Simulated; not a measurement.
Reactions of CH$_{8}$OSSi$_{2}$, SMILES `[SiH3]OC[SiH2]S`.

Isolated molecules relaxed with PBE0-D4/def2-TZVP; ΔE leaves out vibrations. CCSD(T)/CBS adds triple-zeta CCSD(T) − MP2 to the extrapolated MP2 energy (def2 sets, frozen cores). This one scheme is used for every species. DFT in def2-TZVPP. B3LYP here is the variant with VWN-RPA as its local correlation; programs differ in this. Scalar relativity is left out up to krypton. One conformer a species, not always the lowest. Close contacts that the SMILES don't draw, and that count in the energies: S···Al 2.57 Å in `C=[C]([AlH2])[SiH2]S`.

| reaction | r2SCAN-D4 (kcal/mol) | B3LYP-D4 (kcal/mol) | B2PLYP (kcal/mol) | HF/CBS(def2) (kcal/mol) |
| --- | --- | --- | --- | --- |
| `[SiH3]OC[SiH2]S` + `CB(C)N` → `CB(C)N[SiH3]` + `OC[SiH2]S` | 11.9 | 12.5 | 12.8 | 13.6 |
| `[SiH3]OC[SiH2]S` + NH₃ → `NC[SiH2]S` + `O[SiH3]` | -2.8 | -1.8 | -3.1 | -3.4 |
| `[SiH3]OC[SiH2]S` + `[OH][Al]([OH])[Cl]` → `[OH][Al]([Cl])[O][SiH3]` + `OC[SiH2]S` | -4.3 | -4.3 | -4.7 | -7.4 |
| `[SiH3]OC[SiH2]S` + `Cl[BH][ZnH]` → `S[SiH2]BCl` + `[SiH3]O[CH2][ZnH]` | 3.7 | 4.3 | 4.3 | 6.5 |
| `[SiH3]OC[SiH2]S` + `CB(C)C` → `CB(C)C[SiH3]` + `OC[SiH2]S` | 17.5 | 18.8 | 19.4 | 22.9 |
| `[SiH3]OC[SiH2]S` + `[SiH3]S` → `[SiH3]S[SiH2]S` + `CO[SiH3]` | -19.2 | -18.3 | -17.9 | -17.5 |
| `[SiH3]OC[SiH2]S` + `B[C](=C)[AlH2]` → `C=[C]([AlH2])[SiH2]S` + `BCO[SiH3]` | -7.9 | -4.9 | -4.0 | 0.1 |
| `[SiH3]OC[SiH2]S` + NH₃ → `NCO[SiH3]` + `[SiH3]S` | 6.9 | 7.4 | 6.3 | 3.5 |
| `[SiH3]OC[SiH2]S` + `O[SiH2][SiH3]` → `[SiH3][SiH2]O[SiH2]S` + `CO[SiH3]` | -30.8 | -31.8 | -31.5 | -35.9 |
| `[SiH3]OC[SiH2]S` + `OCOCO` → `OCO[SiH2]S` + `OCCO[SiH3]` | -32.7 | -32.5 | -33.3 | -35.7 |

(1) Give the CCSD(T)/CBS values in the same order. (Estimate.)

Largest T1 diagnostic: 0.015, for `Cl[BH][ZnH]`.

Answers

(1) The program gave: 11.5, -3.2, -4.7, 4.5, 17.7, -18.9, -5.0, 8.1, -31.2, -33.8 kcal/mol.

Wall times of runs on species here (4 to 16 atoms): PBE0-D4/def2-TZVPP single point (26 runs), 0.46 to 6 s each; r2SCAN-D4/def2-TZVPP single point (26 runs), 1.4 to 8.5 s each; PBE0-D4/def2-TZVP relaxation (26 runs), 2.4 s to 2.3 min each; PBE0-D4/def2-TZVP vibrational analysis (20 runs), 7.5 s to 4.9 min each. They ran on 2 to 4 threads of various AMD EPYC, Arm Neoverse and Intel Xeon processors (where recorded). Some hosts were shared, so the times are rough. The program was a development build.
